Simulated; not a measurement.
Results of a calculation; reference values are marked as such.
Isoelectronic series with 18 electrons, each ion in its NIST ground configuration. Code: a radial shooting solver on a logarithmic mesh with Libxc functionals. Model: scalar-relativistic Kohn-Sham, PBE, spin-polarised, spherical densities, finite nucleus; Fermi nuclear charge, rms radius of each element as measured or else 0.836 A^(1/3) + 0.57 fm. Total energies (hartree) and orbital eigenvalues (Ry):

ion,configuration,E (hartree),3p,3s,2p,2s
Ar,[Ar],-529.22919,-0.75483,-1.78505,-16.89631,-21.82836
Fe8+,[Ar],-1251.91032,-16.20209,-18.82810,-64.95690,-73.88193
Se16+,[Ar],-2300.79291,-46.47589,-50.98152,-146.1099,-160.2099
Mo24+,[Ar],-3685.53052,-91.44193,-98.35906,-260.4261,-281.7883
Sn32+,[Ar],-5419.92805,-151.3311,-161.5704,-408.5425,-440.6186
Ce40+,[Ar],-7522.3341,-226.5017,-241.5143,-591.3495,-639.5366
Dy48+,[Ar],-10016.6344,-317.4157,-339.4153,-809.9603,-882.3930
W56+,[Ar],-12934.0515,-424.6392,-456.9230,-1065.713,-1174.414
Pb64+,[Ar],-16315.4139,-548.8494,-596.2595,-1360.183,-1522.720
Th72+,[Ar],-20214.6271,-690.8457,-760.4485,-1695.201,-1937.148
Cf80+,[Ar],-24706.9825,-851.5612,-953.7850,-2072.868,-2431.963
Sg88+,[Ar],-29895.7343,-1032.084,-1182.357,-2495.594,-3027.808

Time and hardware: 12 timed runs behind this took 0.14 to 0.18 s of wall time each (median 0.17 s), on one thread (processor not recorded).
